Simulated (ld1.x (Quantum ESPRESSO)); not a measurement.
# Building the TM potential for arsenic (As) (PBE, scalar-relativistic).

ld1.x (Quantum ESPRESSO) 7.5 was run on this input:

```
&input
   title='As', zed=33., rel=1, dft='PBE', iswitch=3,
   config='[Ar] 3d10 4s2 4p2.5',
   nld=3, rlderiv=1.20, eminld=-16.0, emaxld=5.0, deld=0.04
 /
 &inputp
   pseudotype=2, tm=.true., lloc=-1, rcloc=0.70,
   nlcc=.true., new_core_ps=.true., rcore=0.75,
   file_pseudopw='As.UPF', file_wfcaegen='ae.wfc', file_wfcncgen='nc.wfc', file_beta='beta', file_chi='chi'
 /
3
3S  1  0   2.00   0.00  0.80  0.80  0.0
3P  2  1   6.00   0.00  0.75  0.75  0.0
3D  3  2  10.00   0.00  1.10  1.10  0.0
 &test
   configts(1)='3s2 3p6 3d10 4s2 4p2.5'
 /
```

Command:

```bash
ld1.x < As.in > As.out
```

Resulting log (shortened: banner, matrices, multipoles, cross overlaps and the repeated all-electron block are left out):

```
Program LD1 v.7.5
     --------------------------- All-electron run ----------------------------

     As
     scalar relativistic calculation

     atomic number is 33.00
     dft =PBE   lsd =0 sic =0 latt =0  beta=0.20 tr2=1.0E-14
     Exchange-correlation= PBE
                           (   1   4   3   4   0   0   0)
     mesh =1209 r(mesh) =  99.83237 a.u. xmin = -7.00 dx = 0.01250
     1 Ry =  13.60569312 eV, c = 137.03599908

     n l     nl                  e(Ry)          e(Ha)          e(eV)
     1 0     1S 1( 2.00)      -861.7127      -430.8564    -11724.1987
     2 0     2S 1( 2.00)      -109.6159       -54.8080     -1491.4004
     2 1     2P 1( 6.00)       -96.1581       -48.0790     -1308.2970
     3 0     3S 1( 2.00)       -14.3274        -7.1637      -194.9341
     3 1     3P 1( 6.00)       -10.1653        -5.0826      -138.3059
     3 2     3D 1(10.00)        -3.3271        -1.6635       -45.2674
     4 0     4S 1( 2.00)        -1.3774        -0.6887       -18.7402
     4 1     4P 1( 2.50)        -0.6683        -0.3341        -9.0922

     final scf error:  4.7E-15 reached in  37 iterations

     Etot =   -4521.355539 Ry,   -2260.677769 Ha,  -61516.175960 eV

     Ekin =    4608.435191 Ry,    2304.217595 Ha,   62700.954985 eV
     Encl =  -10887.462000 Ry,   -5443.731000 Ha, -148131.466859 eV
     Eh   =    1924.643238 Ry,     962.321619 Ha,   26186.105269 eV
     Exc  =    -166.971968 Ry,     -83.485984 Ha,   -2271.769355 eV

     normalization and overlap integrals

     s(1S/1S) =  1.000000  <r> =   0.0455  <r2> =    0.0028  r(max) =   0.0296
     s(2S/2S) =  1.000000  <r> =   0.2028  <r2> =    0.0485  r(max) =   0.1701
     s(2P/2P) =  1.000000  <r> =   0.1772  <r2> =    0.0385  r(max) =   0.1358
     s(3S/3S) =  1.000000  <r> =   0.5983  <r2> =    0.4125  r(max) =   0.5239
     s(3P/3P) =  1.000000  <r> =   0.6171  <r2> =    0.4476  r(max) =   0.5239
     s(3D/3D) =  1.000000  <r> =   0.6779  <r2> =    0.5813  r(max) =   0.4740
     s(4S/4S) =  1.000000  <r> =   1.9081  <r2> =    4.1808  r(max) =   1.6136
     s(4P/4P) =  1.000000  <r> =   2.4206  <r2> =    6.8641  r(max) =   1.9464

     ------------------------ End of All-electron run ------------------------

     --------------------- Generating NC pseudopotential ---------------------

      Generating local potential from pseudized AE potential:
      Matching radius rcloc =   0.7000

      Local pseudo, rcloc= 0.707 Estimated cut-off energy=    48.81 Ry

      Computing core charge for nlcc:

       r > 0.75 : true rho core
      Core charge pseudized with two Bessel functions
      Integrated core pseudo-charge :   4.58

      Wfc   3S  rcut= 0.801  Using Troullier-Martins method

      Wfc   3P  rcut= 0.743  Using Troullier-Martins method

      Wfc   3D  rcut= 1.109  Using Troullier-Martins method

     ------------------- End of pseudopotential generation -------------------

     Computing logarithmic derivative in   1.20293
     Computing logarithmic derivative in   1.20293
     Computing the partial wave expansion
     R is outside the sphere for l=    0 j= 0.00
     R is outside the sphere for l=    1 j= 0.00
     R is outside the sphere for l=    2 j= 0.00

     ---------------------- Testing the pseudopotential ----------------------

     As
     scalar relativistic calculation

     atomic number is 33.00   valence charge is 23.00
     dft =PBE   lsd =0 sic =0 latt =0  beta=0.20 tr2=1.0E-14
     mesh =1209 r(mesh) =  99.83237 xmin = -7.00 dx = 0.01250

     n l     nl             e AE (Ry)        e PS (Ry)    De AE-PS (Ry)
     1 0     3S   1( 2.00)      -14.32739      -14.32750        0.00011
     2 1     3P   1( 6.00)      -10.16530      -10.16555        0.00025
     3 2     3D   1(10.00)       -3.32709       -3.32711        0.00002
     2 0     4S   1( 2.00)       -1.37738       -1.42446        0.04708  !
     3 1     4P   1( 2.50)       -0.66826       -0.67070        0.00244

     eps = 3.4E-15  iter = 22

     Etot =   -4521.355539 Ry,   -2260.677769 Ha,  -61516.175960 eV
     Etotps =  -656.369409 Ry,    -328.184704 Ha,   -8930.360748 eV

     Ekin =     371.237164 Ry,     185.618582 Ha,    5050.938935 eV
     Encl =   -1491.654985 Ry,    -745.827492 Ha,  -20294.999968 eV
     Ehrt =     541.266850 Ry,     270.633425 Ha,    7364.310654 eV
     Ecxc =     -57.305196 Ry,     -28.652598 Ha,    -779.676908 eV
     (Ecc =      -2.775687 Ry,      -1.387844 Ha,     -37.765148 eV)
     Epseu=     -19.913242 Ry,      -9.956621 Ha,    -270.933461 eV

     ---------------------- End of pseudopotential test ----------------------
```

The potential misses its own reference levels by up to 0.6 eV. ld1.x takes every shell without a wave as core, so the model core holds the 4p, 4s electrons as well and exchange and correlation see them twice. This cancels in the reference configuration, but the file is broken for other ones, and its errors say nothing about a proper core correction.

Generation and configuration tests took about 1.8 s on one core of a shared server CPU.
